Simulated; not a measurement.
Values are calculated unless marked as measured or tabulated.
The californium ion Cf8+, configuration [Rn] 5f4. Level of theory: Dirac Kohn-Sham, relativistic LDA (MacDonald-Vosko exchange, VWN5 correlation), spin-unpolarised, spherical densities, finite nucleus; open shells fill j = l - 1/2 first; Fermi nuclear charge, rms radius 5.84 fm (estimated from 0.836 A^(1/3) + 0.57 fm) (a radial shooting solver on a logarithmic mesh with Libxc functionals).

Radial electron density D(r) = 4 pi r^2 rho(r):

```
   r/bohr * D(r) (the largest magnitude, 191, reaches the edge; | marks zero)
 0.001921 |                  *
 0.002218 |                     *
 0.002582 |                         *
 0.002982 |                            *
 0.003472 |                                *
 0.004009 |                                   *
  0.00463 |                                      *
  0.00539 |                                         *
 0.006225 |                                           *
  0.00719 |                                            *
  0.00837 |                                            *
 0.009666 |                                           *
  0.01116 |                                          *
    0.013 |                                        *
  0.01501 |                                       *
  0.01733 |                                      *
  0.02018 |                                        *
   0.0233 |                                           *
  0.02691 |                                               *
  0.03133 |                                                    *
  0.03618 |                                                      *
  0.04179 |                                                      *
  0.04865 |                                                   *
  0.05618 |                                               *
  0.06541 |                                            *
  0.07554 |                                             *
  0.08724 |                                                 *
   0.1016 |                                                     *
   0.1173 |                                                     *
   0.1355 |                                               *
   0.1577 |                                       *
   0.1821 |                                  *
   0.2103 |                                   *
   0.2448 |                                       *
   0.2828 |                                       *
   0.3266 |                                 *
   0.3802 |                       *
   0.4391 |                 *
   0.5071 |              *
   0.5903 |             *
   0.6817 |           *
   0.7873 |         *
   0.9166 |      *
    1.059 |     *
    1.232 |   *
    1.423 |  *
    1.644 | *
    1.913 |*
     2.21 *
    2.552 *
    2.971 *
    3.431 *
    3.963 *
```

D(r) has 4 maxima, at r = 0.00785, 0.0386, 0.108, 0.263 bohr, and minima at 0.0165, 0.0675, 0.190 bohr, inside which lie 2.10, 10.80, 30.22 electrons.

Cost: the calculation behind this took 0.2 s of wall time on one thread (processor not recorded).
